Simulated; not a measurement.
The same substitution along the group B, Al, Ga, In.

Gas-phase electronic energies from the program, PBE0-D4/def2-TZVP geometries. CBS: MP2 limit from def2 TZ/QZ plus the TZ coupled-cluster correction, frozen cores. This one scheme is used for every species. Functionals use def2-TZVPP. def2 core potentials past Kr. For Ga, In outer-core shells are correlated without core-valence functions, which leaves a few kJ/mol of doubt a bond. Scalar relativity is left out up to krypton. Each species was taken in one conformer, which may not be the lowest.

| reaction | ωB97X-V (kcal/mol) | B2PLYP (kcal/mol) | PBE0-D4 (kcal/mol) |
| --- | --- | --- | --- |
| `CCB(O)O` + `O[Si](O)(O)S` → `CCS[Si](O)(O)O` + `OBO` | 10.8 | 10.9 | 10.8 |
| `C[CH2][Al]([OH])[OH]` + `O[Si](O)(O)S` → `CCS[Si](O)(O)O` + `[OH][AlH][OH]` | 8.0 | 9.1 | 8.5 |
| `C[CH2][Ga]([OH])[OH]` + `O[Si](O)(O)S` → `CCS[Si](O)(O)O` + `[OH][GaH][OH]` | 6.6 | 7.9 | 6.8 |
| `C[CH2][In]([OH])[OH]` + `O[Si](O)(O)S` → `CCS[Si](O)(O)O` + `[OH][InH][OH]` | 3.8 | 6.1 | 4.0 |

Give the CCSD(T)/CBS values in the same order. (Best estimate.)

The calculation gave: 10.6, 8.4, 8.5, 6.1 kcal/mol.

Largest T1 diagnostic: 0.017, for `[OH][InH][OH]`.

Wall times of runs on species here: PBE0-D4/def2-TZVP vibrational analysis (8 runs), 11 s to 4.5 min each. They ran on 2 to 4 threads of various Arm Neoverse and Intel Xeon processors (where recorded). Some shared hosts; development build.
